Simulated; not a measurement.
Born–Oppenheimer molecular dynamics of H₃O₄Si (8 atoms, charge -1, multiplicity 1). It starts from a relaxed structure.

Computed with RKS PBE/STO-3G.

```yaml
ensemble: NVE (Milne-controlled integrator)
time_step: 1 fs
steps_asked: 400
starting_velocities_drawn_for: 50 K
masses: H 3.016 u
seed: 283915
```

Frames 1 fs apart, positions in Å, forces in eV/Å.

Velocities at 170.0 fs (Å/ps):

```
O 0.58 0.12 -0.32
Si -0.71 -0.20 -0.83
O 0.21 -0.10 0.83
O -1.12 2.32 -0.19
O -1.04 0.97 0.70
H 2.96 -7.81 -0.21
H 6.45 -5.42 -3.85
H 4.46 -2.51 6.35
```

```xyz
8
Properties=species:S:1:pos:R:3:forces:R:3 time_fs=170.0 energy_less_start_eV=-0.006 T=58
O -1.501 0.133 0.957 0.22 -0.04 -0.06
Si -0.142 0.053 0.118 -0.31 -0.44 0.21
O 1.412 0.185 1.020 -0.19 0.00 0.09
O 0.277 1.213 -1.155 0.03 0.27 -0.41
O 0.067 -1.468 -0.858 -0.01 0.17 0.11
H 1.027 0.036 1.982 0.12 0.03 -0.10
H -0.443 0.968 -1.873 0.16 0.03 0.15
H -0.728 -2.014 -0.459 -0.03 -0.03 0.02
8
Properties=species:S:1:pos:R:3:forces:R:3 time_fs=171.0 energy_less_start_eV=-0.008 T=60
O -1.500 0.133 0.957 0.19 -0.04 -0.04
Si -0.143 0.053 0.118 -0.25 -0.39 0.22
O 1.412 0.185 1.021 -0.19 0.01 0.02
O 0.276 1.215 -1.155 0.06 0.25 -0.35
O 0.066 -1.467 -0.857 0.00 0.15 0.09
H 1.030 0.028 1.981 0.09 0.03 -0.06
H -0.436 0.962 -1.877 0.13 0.02 0.11
H -0.723 -2.017 -0.453 -0.03 -0.02 0.01
8
Properties=species:S:1:pos:R:3:forces:R:3 time_fs=172.0 energy_less_start_eV=-0.010 T=63
O -1.499 0.134 0.957 0.15 -0.04 -0.02
Si -0.143 0.052 0.117 -0.18 -0.33 0.23
O 1.412 0.185 1.022 -0.18 0.01 -0.05
O 0.275 1.218 -1.156 0.10 0.22 -0.27
O 0.065 -1.466 -0.857 0.00 0.12 0.06
H 1.034 0.021 1.981 0.06 0.02 -0.01
H -0.429 0.957 -1.880 0.08 0.01 0.05
H -0.719 -2.019 -0.446 -0.03 -0.02 0.01
8
Properties=species:S:1:pos:R:3:forces:R:3 time_fs=173.0 energy_less_start_eV=-0.011 T=64
O -1.499 0.134 0.956 0.10 -0.04 0.01
Si -0.144 0.052 0.116 -0.10 -0.26 0.23
O 1.412 0.185 1.022 -0.17 0.02 -0.13
O 0.274 1.220 -1.157 0.14 0.20 -0.18
O 0.063 -1.465 -0.856 -0.01 0.08 0.04
H 1.038 0.013 1.980 0.03 0.01 0.04
H -0.422 0.952 -1.883 0.02 -0.01 -0.01
H -0.715 -2.022 -0.440 -0.01 0.00 0.00
8
Properties=species:S:1:pos:R:3:forces:R:3 time_fs=174.0 energy_less_start_eV=-0.012 T=65
O -1.498 0.134 0.956 0.04 -0.04 0.04
Si -0.145 0.051 0.116 -0.02 -0.18 0.22
O 1.412 0.185 1.023 -0.16 0.03 -0.19
O 0.273 1.223 -1.157 0.18 0.17 -0.09
O 0.062 -1.464 -0.855 -0.02 0.03 0.03
H 1.041 0.005 1.980 0.00 0.00 0.08
H -0.414 0.947 -1.887 -0.03 -0.02 -0.07
H -0.710 -2.025 -0.433 0.00 0.01 -0.01
8
Properties=species:S:1:pos:R:3:forces:R:3 time_fs=175.0 energy_less_start_eV=-0.012 T=65
O -1.497 0.134 0.956 -0.01 -0.04 0.07
Si -0.146 0.051 0.115 0.06 -0.11 0.20
O 1.411 0.185 1.024 -0.15 0.04 -0.24
O 0.272 1.226 -1.158 0.20 0.14 -0.01
O 0.061 -1.463 -0.854 -0.03 -0.01 0.01
H 1.045 -0.002 1.980 -0.03 -0.01 0.11
H -0.407 0.941 -1.890 -0.07 -0.04 -0.12
H -0.706 -2.027 -0.427 0.02 0.03 -0.02
8
Properties=species:S:1:pos:R:3:forces:R:3 time_fs=176.0 energy_less_start_eV=-0.012 T=65
O -1.496 0.134 0.955 -0.07 -0.04 0.10
Si -0.147 0.050 0.115 0.14 -0.03 0.19
O 1.411 0.185 1.024 -0.15 0.04 -0.27
O 0.271 1.229 -1.159 0.21 0.10 0.06
O 0.060 -1.462 -0.853 -0.03 -0.06 -0.01
H 1.048 -0.010 1.980 -0.05 -0.01 0.12
H -0.400 0.936 -1.894 -0.09 -0.04 -0.15
H -0.702 -2.030 -0.420 0.04 0.04 -0.03
8
Properties=species:S:1:pos:R:3:forces:R:3 time_fs=177.0 energy_less_start_eV=-0.011 T=65
O -1.495 0.134 0.955 -0.12 -0.04 0.13
Si -0.148 0.049 0.115 0.21 0.05 0.17
O 1.411 0.185 1.025 -0.15 0.04 -0.27
O 0.271 1.232 -1.160 0.19 0.05 0.10
O 0.059 -1.460 -0.852 -0.03 -0.09 -0.03
H 1.052 -0.017 1.980 -0.05 -0.01 0.10
H -0.393 0.930 -1.898 -0.09 -0.04 -0.15
H -0.698 -2.032 -0.414 0.05 0.05 -0.04
8
Properties=species:S:1:pos:R:3:forces:R:3 time_fs=178.0 energy_less_start_eV=-0.011 T=64
O -1.494 0.134 0.955 -0.17 -0.04 0.16
Si -0.149 0.049 0.114 0.27 0.12 0.15
O 1.410 0.185 1.025 -0.15 0.03 -0.25
O 0.270 1.235 -1.161 0.15 -0.01 0.11
O 0.058 -1.459 -0.852 -0.03 -0.13 -0.05
H 1.055 -0.025 1.981 -0.05 0.00 0.06
H -0.387 0.924 -1.903 -0.07 -0.03 -0.13
H -0.693 -2.034 -0.408 0.05 0.05 -0.05
8
Properties=species:S:1:pos:R:3:forces:R:3 time_fs=179.0 energy_less_start_eV=-0.010 T=63
O -1.493 0.133 0.955 -0.21 -0.04 0.18
Si -0.149 0.048 0.114 0.31 0.19 0.14
O 1.409 0.185 1.025 -0.15 0.02 -0.21
O 0.270 1.238 -1.161 0.10 -0.08 0.09
O 0.057 -1.458 -0.851 -0.02 -0.15 -0.08
H 1.058 -0.033 1.982 -0.05 0.01 0.01
H -0.380 0.919 -1.908 -0.03 -0.01 -0.09
H -0.688 -2.037 -0.402 0.04 0.05 -0.05
8
Properties=species:S:1:pos:R:3:forces:R:3 time_fs=180.0 energy_less_start_eV=-0.009 T=62
O -1.493 0.133 0.955 -0.24 -0.04 0.20
Si -0.150 0.047 0.114 0.34 0.25 0.12
O 1.409 0.185 1.025 -0.15 0.01 -0.15
O 0.269 1.241 -1.162 0.04 -0.15 0.07
O 0.056 -1.457 -0.850 0.00 -0.17 -0.11
H 1.061 -0.040 1.983 -0.04 0.02 -0.05
H -0.374 0.913 -1.913 0.03 0.02 -0.03
H -0.683 -2.038 -0.396 0.03 0.05 -0.04
8
Properties=species:S:1:pos:R:3:forces:R:3 time_fs=181.0 energy_less_start_eV=-0.007 T=60
O -1.492 0.133 0.955 -0.27 -0.04 0.21
Si -0.151 0.047 0.114 0.36 0.31 0.11
O 1.408 0.185 1.025 -0.15 0.00 -0.10
O 0.269 1.244 -1.163 -0.03 -0.22 0.03
O 0.055 -1.456 -0.849 0.02 -0.18 -0.13
H 1.064 -0.048 1.984 -0.03 0.03 -0.12
H -0.368 0.907 -1.919 0.08 0.05 0.03
H -0.679 -2.040 -0.391 0.02 0.04 -0.04
```

Of the whole run (400 fs, mean temperature of the second half 65 K): The conserved energy stayed within 0.0012 meV per atom of its start (net change -0.00075 meV per atom), so the integration is sound. The system heated up, since it started high on the potential surface and ran downhill. A run of 0.4 ps of so small a system gives no equilibrium averages. Limits of this set-up: minimal basis, an anion without diffuse functions, the dipole of an ion depends on the origin.

The run took 7.3 min on 1 thread of Arm Neoverse V1 (shared host), peak memory 0.078 GiB.
